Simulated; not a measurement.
All-electron atom: Bk+ in [Xe] 4f14 5d10 5f9 6s1.75 6p6 7s1.25 (fractional occupations, a model configuration).

All-electron calculation, Dirac Kohn-Sham, PBEsol, spin-unpolarised, spherical densities, finite nucleus; open shells fill j = l - 1/2 first; Fermi nuclear charge, rms radius 5.82 fm (estimated from 0.836 A^(1/3) + 0.57 fm). Program: a radial shooting solver on a logarithmic mesh with Libxc functionals.

Energy parts (hartree):
| part | energy |
|---|---|
| total | -32190.8459 |
| kinetic | 40582.8427 |
| electron-nucleus | -84149.9055 |
| Hartree | 11897.0469 |
| exchange-correlation | -520.8300 |

Orbitals (lengths in bohr, moments of r in powers of bohr; <r^-3> diverges for s and p1/2; r(max) is where P^2 peaks):
| orbital | occ. | eigenvalue (hartree) | <r^2> | <r^-3> | r(max) | <r> |
|---|---|---|---|---|---|---|
| 1s1/2 | 2 | -4838.608 | 0.0002250 | - | 0.007364 | 0.01261 |
| 2s1/2 | 2 | -922.5570 | 0.003283 | - | 0.04473 | 0.05204 |
| 2p1/2 | 2 | -892.5267 | 0.002230 | - | 0.03138 | 0.04177 |
| 2p3/2 | 4 | -709.0168 | 0.003388 | 42890 | 0.04099 | 0.05271 |
| 3s1/2 | 2 | -236.9573 | 0.02128 | - | 0.1266 | 0.1358 |
| 3p1/2 | 2 | -222.9681 | 0.01898 | - | 0.1167 | 0.1271 |
| 3p3/2 | 4 | -180.1032 | 0.02504 | 10890 | 0.1357 | 0.1467 |
| 3d3/2 | 4 | -157.8756 | 0.01865 | 1949 | 0.1038 | 0.1261 |
| 3d5/2 | 6 | -149.4489 | 0.02025 | 1452 | 0.1088 | 0.1317 |
| 4s1/2 | 2 | -62.35443 | 0.09758 | - | 0.2810 | 0.2937 |
| 4p1/2 | 2 | -55.89087 | 0.09655 | - | 0.2763 | 0.2910 |
| 4p3/2 | 4 | -44.41564 | 0.1229 | 2959 | 0.3124 | 0.3289 |
| 4d3/2 | 4 | -34.12713 | 0.1205 | 503.0 | 0.2993 | 0.3234 |
| 4d5/2 | 6 | -32.05684 | 0.1287 | 363.7 | 0.3095 | 0.3345 |
| 4f5/2 | 6 | -18.50016 | 0.1186 | 92.81 | 0.2598 | 0.3190 |
| 4f7/2 | 8 | -17.93687 | 0.1224 | 86.22 | 0.2642 | 0.3243 |
| 5s1/2 | 2 | -14.33408 | 0.4054 | - | 0.5755 | 0.6020 |
| 5p1/2 | 2 | -11.71215 | 0.4346 | - | 0.5886 | 0.6219 |
| 5p3/2 | 4 | -8.82125 | 0.5540 | 741.2 | 0.6617 | 0.7024 |
| 5d3/2 | 4 | -4.96913 | 0.6816 | 106.6 | 0.7053 | 0.7745 |
| 5d5/2 | 6 | -4.53924 | 0.7319 | 75.68 | 0.7287 | 0.8026 |
| 5f5/2 | 6 | -0.43367 | 1.822 | 9.428 | 0.8904 | 1.210 |
| 5f7/2 | 3 | -0.37974 | 1.984 | 8.413 | 0.9093 | 1.256 |
| 6s1/2 | 1.75 | -2.26445 | 1.982 | - | 1.215 | 1.331 |
| 6p1/2 | 2 | -1.49500 | 2.488 | - | 1.319 | 1.486 |
| 6p3/2 | 4 | -1.04491 | 3.468 | 107.4 | 1.531 | 1.752 |
| 6d3/2 | 0 | -0.27557 | 9.470 | 6.102 | 2.164 | 2.833 |
| 6d5/2 | 0 | -0.25221 | 10.72 | 3.980 | 2.299 | 3.014 |
| 7s1/2 | 1.25 | -0.35306 | 14.25 | - | 3.123 | 3.564 |
| 7p1/2 | 0 | -0.22443 | 21.92 | - | 3.822 | 4.412 |
| 7p3/2 | 0 | -0.18422 | 29.12 | 10.19 | 4.448 | 5.093 |

The highest occupied level is 7s1/2 at -9.607 eV. The density falls to 0.001 e/bohr^3 at r = 4.56 bohr. The electron density at the nucleus is 9.439e+06 e/bohr^3. Summed over all electrons, <r^2> = 72.26 bohr^2, which gives a Langevin (diamagnetic) susceptibility term of -57.2 x 10^-6 cm^3/mol.

Timing: the calculation behind this took 0.18 s of wall time on one thread (processor not recorded).
